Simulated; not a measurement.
NbCpOF2 (C5H5F2NbO) was relaxed with PBE0-D4 (def2-SVP) in these states: charge +1 doublet, neutral singlet. The geometries follow in no particular order.

In the def2 sets Nb takes a core potential; there is no spin–orbit coupling.

A:

```csv
atom,x (Å),y (Å),z (Å)
Nb1,-0.485,-1.254,-0.331
C2,0.704,0.942,-0.881
C3,1.398,0.313,0.176
C4,0.524,0.227,1.293
C5,-0.717,0.802,0.919
C6,-0.607,1.228,-0.430
H7,1.087,1.116,-1.886
H8,2.416,-0.073,0.134
H9,0.755,-0.215,2.262
H10,-1.602,0.874,1.550
H11,-1.403,1.678,-1.022
O12,-1.358,-2.088,0.859
F13,0.920,-2.402,-0.826
F14,-1.632,-1.148,-1.817
```

B:

```csv
atom,x (Å),y (Å),z (Å)
Nb1,-0.947,0.338,1.041
C2,1.306,0.575,0.001
C3,0.333,0.961,-0.986
C4,-0.345,-0.194,-1.382
C5,0.147,-1.311,-0.572
C6,1.117,-0.817,0.304
H7,2.047,1.236,0.460
H8,0.206,1.964,-1.398
H9,-1.117,-0.271,-2.151
H10,-0.204,-2.342,-0.649
H11,1.683,-1.394,1.037
O12,-2.234,-0.632,0.493
F13,-1.507,2.096,1.062
F14,-0.484,-0.210,2.740
```

**Question.** Judge from the bond lengths which geometry belongs to which state (an estimate).

**Answer.** A is the neutral singlet (Nb1–C5 2.418 Å, Nb1–C4 2.419 Å, Nb1–C2 2.557 Å); B is the charge +1 doublet (Nb1–C5 2.553 Å, Nb1–C4 2.553 Å, Nb1–C2 2.493 Å).

Timing: of two timed runs behind this (PBE0-D4/def2-SVP relaxation; inputs of 14 atoms), the shorter took 44 s of wall time and the longer 80 s, on 2 threads of AMD EPYC 7R13. Launch command: `dft run in.yaml --threads 2 --pin off --events-out ev --progress --plain --max-ram 32768MiB --backend cpu`. The hosts were shared with other jobs. The program was a development build.
